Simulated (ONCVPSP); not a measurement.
BLYP ONCV dataset for Ac, scalar-relativistic all-electron reference.

```json
{
 "Element": "actinium (Ac)",
 "Generator": "ONCVPSP 4.0.1",
 "Type": "optimised norm-conserving Vanderbilt (ONCV)",
 "Functional": "BLYP",
 "Relativity": "scalar-relativistic",
 "Frozen core": "[Xe] 4f14 5d10",
 "Valence charge": "11",
 "Reference configuration": "6s2 6p6 6d1 7s2",
 "Partial waves": "6s+7s: rc 3.10 bohr, ncon 4, nbas 8, qcut 4.4 1/bohr, 2 projectors; 6p: rc 2.70 bohr, ncon 4, nbas 8, qcut 4.2 1/bohr, 2 projectors, debl 4 Ha; 6d: rc 4.00 bohr, ncon 4, nbas 8, qcut 3.9 1/bohr, 2 projectors, debl 1.7 Ha; f scattering state at 0.03 Ha: rc 4.40 bohr, ncon 3, nbas 7, qcut 2.3 1/bohr, 3 projectors, debl 0.7 Ha",
 "Local potential": "polynomial inside 2.45 bohr (lpopt 2, dvloc0 6 Ha)",
 "Core correction": "Teter function, fcfact 5.5, rcfact 1.2"
}
```

All-electron outer shells of the reference configuration (BLYP, scalar-relativistic, ld1.x):

```tsv
shell	level (eV)	outermost node (bohr)	outermost maximum (bohr)
5d	-79.81	0.45	0.86
6s	-40.39	0.83	1.45
6p	-19.89	0.95	1.75
7s	-3.79	1.90	3.71
6d	-2.07	1.17	2.68
```

Results:

```
Cutoffs needed             : 5.2 Ha and 7.8 Ha (the cutoffs (Ha) at which the residual kinetic energy of the hardest occupied pseudo-wave falls to 1 and 0.1 mHa per electron) The cutoffs count occupied waves only; projector 2 of the f channel, the hardest unoccupied one, needs 19 Ha at the loose tolerance.
Ghost test                 : no bound ghost flagged; no localised positive-energy state flagged
Configuration tests        : 1 of 4 tests not solved or not reliable
rms error of d²Exc/dni dnj : 5.43 mHa without and 0.64 mHa with the model core
```

Generation and tests took about 9.3 s on one core of a shared server CPU.
